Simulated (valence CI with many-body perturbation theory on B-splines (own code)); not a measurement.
## No²⁰⁺: E2, M1 decay

Computed by valence CI with perturbative core correlation (CI+MBPT): four valence electrons over a frozen Dirac-Fock core [Xe] 4f14 5d10, radial functions for each j: 7 s, 7 p, 7 d, 7 f, 4 g, 2 h, with the one-electron correlation potential Σ1, the two-electron term Σ2, the three-electron term Σ3, Breit, model QED; selected CI, second order for the rest, scaled by the run's own slope (own B-spline code, finite nucleus).

No measured spectrum was set against this ion. As an estimate, terms of the open shell hold to a few per cent of their energy, and close levels can change places; configurations with another count of f electrons can be misplaced by thousands of cm⁻¹.

Lines 51 to 67 of 67 in falling wavelength, among levels below 416950 cm⁻¹, chosen from the decays that carry over 1 % of a level's rate. Wavelengths and rates use the calculated energies, so an error of 2000 cm⁻¹ moves a line at 93.55 nm by 1.9 % and its rate by three times that or more. Electric multipoles are in the length gauge, E1 and E2 with the static RPA response of the core. Weak lines are less certain than strong ones. Lines between different terms over intervals too small for the method are left out, as are lines whose strength nearly cancels.

Levels are named by their leading jj configuration (3d3/2^4 stands for four electrons in 3d with j = 3/2), which in mixed levels can hold well under half, so a name can repeat and another be missing.

| λ vac (nm) | Upper | Lower | Type | A (s⁻¹) | Branch % |
| --- | --- | --- | --- | --- | --- |
| 93.55 | (5f7/2 6s^2 6p1/2) J=3 | (5f5/2 5f7/2 6s^2) J=2 | M1 | 3.48e+01 | 3.5 |
| 88.71 | (5f5/2 6s^2 6p1/2) J=3 | (5f5/2^2 6s^2) J=2 | E2 | 4.69e+01 | 8.7 |
| 85.93 | (5f7/2 6s^2 6p1/2) J=4 | (5f5/2 5f7/2 6s^2) J=6 | E2 | 2.02e+02 | 11.9 |
| 80.84 | (5f5/2 6s^2 6p1/2) J=3 | (5f5/2^2 6s^2) J=4 | E2 | 4.50e+02 | 83.3 |
| 80.84 | (5f5/2 6s^2 6p1/2) J=3 | (5f5/2^2 6s^2) J=4 | M1 | 8.50e+00 | 1.6 |
| 80.61 | (5f7/2 6s^2 6p1/2) J=3 | (5f5/2 5f7/2 6s^2) J=3 | E2 | 1.85e+02 | 18.4 |
| 80.56 | (5f5/2 6s^2 6p1/2) J=2 | (5f5/2^2 6s^2) J=2 | E2 | 3.46e+02 | 37.1 |
| 80.45 | (5f7/2 6s^2 6p1/2) J=3 | (5f5/2 5f7/2 6s^2) J=4 | E2 | 1.83e+02 | 18.2 |
| 77.71 | (5f7/2 6s^2 6p1/2) J=4 | (5f5/2 5f7/2 6s^2) J=3 | E2 | 6.27e+01 | 3.7 |
| 77.56 | (5f7/2 6s^2 6p1/2) J=4 | (5f5/2 5f7/2 6s^2) J=4 | E2 | 1.22e+02 | 7.2 |
| 76.42 | (5f7/2 6s^2 6p1/2) J=3 | (5f5/2 5f7/2 6s^2) J=5 | E2 | 1.87e+02 | 18.5 |
| 74.02 | (5f5/2 6s^2 6p1/2) J=2 | (5f5/2^2 6s^2) J=4 | E2 | 5.44e+02 | 58.3 |
| 73.80 | (5f7/2 6s^2 6p1/2) J=4 | (5f5/2 5f7/2 6s^2) J=5 | E2 | 3.73e+02 | 21.9 |
| 73.13 | (6s^2 6p1/2^2) J=0 | (5f5/2 6s^2 6p1/2) J=2 | E2 | 2.52e+03 | 26.5 |
| 67.15 | (5f7/2 6s^2 6p1/2) J=3 | (5f5/2^2 6s^2) J=2 | E2 | 1.88e+01 | 1.9 |
| 67.15 | (5f7/2 6s^2 6p1/2) J=3 | (5f5/2^2 6s^2) J=2 | M1 | 1.42e+01 | 1.4 |
| 62.54 | (5f7/2 6s^2 6p1/2) J=3 | (5f5/2^2 6s^2) J=4 | E2 | 1.02e+01 | 1.0 |

Timing: the run behind this took 5.4 min of wall time on one thread of Intel Xeon at 2.3 GHz. The host was shared, so the time is rough.
